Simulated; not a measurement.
All-electron atom: Ac+ in [Rn] 6d0.5 7s0.5 7p1 (fractional occupations, a model configuration).

All-electron calculation, Dirac Kohn-Sham, LDA (Slater exchange, Perdew-Wang correlation), spin-unpolarised, spherical densities, point nucleus; open shells fill j = l - 1/2 first. Program: a radial shooting solver on a logarithmic mesh with Libxc functionals.

Energy parts (hartree):
total: -25772.5804
kinetic: 31076.8356
electron-nucleus: -66075.5896
Hartree: 9663.2188
exchange-correlation: -437.0451

Orbitals (lengths in bohr, moments of r in powers of bohr; <r^-3> diverges for s and p1/2; r(90%) holds 90 % of the orbital's charge):
| orbital | occ. | eigenvalue (hartree) | r(90%) | <r^-3> | small-component weight |
|---|---|---|---|---|---|
| 1s1/2 | 2 | -3925.501 | 0.0264 | - | 1.18e-01 |
| 2s1/2 | 2 | -724.1599 | 0.0938 | - | 2.76e-02 |
| 2p1/2 | 2 | -697.5869 | 0.0815 | - | 2.77e-02 |
| 2p3/2 | 4 | -578.2233 | 0.0945 | 31310 | 2.38e-02 |
| 3s1/2 | 2 | -180.7261 | 0.228 | - | 9.43e-03 |
| 3p1/2 | 2 | -168.6634 | 0.220 | - | 9.38e-03 |
| 3p3/2 | 4 | -141.4113 | 0.245 | 7651 | 8.21e-03 |
| 3d3/2 | 4 | -122.0592 | 0.219 | 1357 | 8.10e-03 |
| 3d5/2 | 6 | -116.4356 | 0.226 | 1064 | 7.80e-03 |
| 4s1/2 | 2 | -45.06375 | 0.484 | - | 3.37e-03 |
| 4p1/2 | 2 | -39.69353 | 0.488 | - | 3.27e-03 |
| 4p3/2 | 4 | -32.70273 | 0.539 | 1978 | 2.82e-03 |
| 4d3/2 | 4 | -24.07612 | 0.551 | 326.4 | 2.61e-03 |
| 4d5/2 | 6 | -22.78059 | 0.566 | 249.3 | 2.50e-03 |
| 4f5/2 | 6 | -11.46363 | 0.587 | 59.84 | 2.16e-03 |
| 4f7/2 | 8 | -11.13729 | 0.595 | 56.23 | 2.11e-03 |
| 5s1/2 | 2 | -9.88619 | 1.01 | - | 1.04e-03 |
| 5p1/2 | 2 | -7.86131 | 1.07 | - | 9.51e-04 |
| 5p3/2 | 4 | -6.28215 | 1.18 | 444.5 | 7.99e-04 |
| 5d3/2 | 4 | -3.33662 | 1.38 | 58.52 | 6.13e-04 |
| 5d5/2 | 6 | -3.10856 | 1.43 | 44.04 | 5.80e-04 |
| 6s1/2 | 2 | -1.75932 | 2.27 | - | 2.45e-04 |
| 6p1/2 | 2 | -1.19449 | 2.59 | - | 1.93e-04 |
| 6p3/2 | 4 | -0.94093 | 2.92 | 69.29 | 1.53e-04 |
| 6d3/2 | 0.5 | -0.32731 | 4.59 | 4.786 | 6.64e-05 |
| 6d5/2 | 0 | -0.30904 | 4.78 | 3.502 | 6.11e-05 |
| 7s1/2 | 0.5 | -0.35540 | 5.61 | - | 4.24e-05 |
| 7p1/2 | 1 | -0.24148 | 6.77 | - | 2.91e-05 |
| 7p3/2 | 0 | -0.20878 | 7.46 | 9.276 | 2.44e-05 |

The highest occupied level is 7p1/2 at -6.571 eV. The configuration is held as typed, so some empty levels lie below it. The density falls to 0.001 e/bohr^3 at r = 5.22 bohr. Summed over all electrons, <r^2> = 91.98 bohr^2, which gives a Langevin (diamagnetic) susceptibility term of -72.8 x 10^-6 cm^3/mol.

Time and hardware: the calculation behind this took 0.21 s on one thread (processor not recorded).
